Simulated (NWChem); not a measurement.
```
              SMILES  formula  geometry optimised at
-  -----------------  -------  ---------------------
A      [CH3][GaH][F]   CH4FGa          PBE0/def2-SVP
B  [OH][In]([OH])[I]  InH2O2I          PBE0/def2-SVP
C    [CH3][SbH][CH3]   C2H7Sb          PBE0/def2-SVP
D       [Br][Ba][Br]    BaBr2          PBE0/def2-SVP
```

Problem. Rank by dipole moment, lowest first, as NWChem gives it at RPBE/def2-SVP; def2 core potentials past Kr. Flexible species stand in one conformer each, which need not be the lowest.

Solution. C (0.71 D), B (1.38 D), A (2.38 D), D (6.28 D)
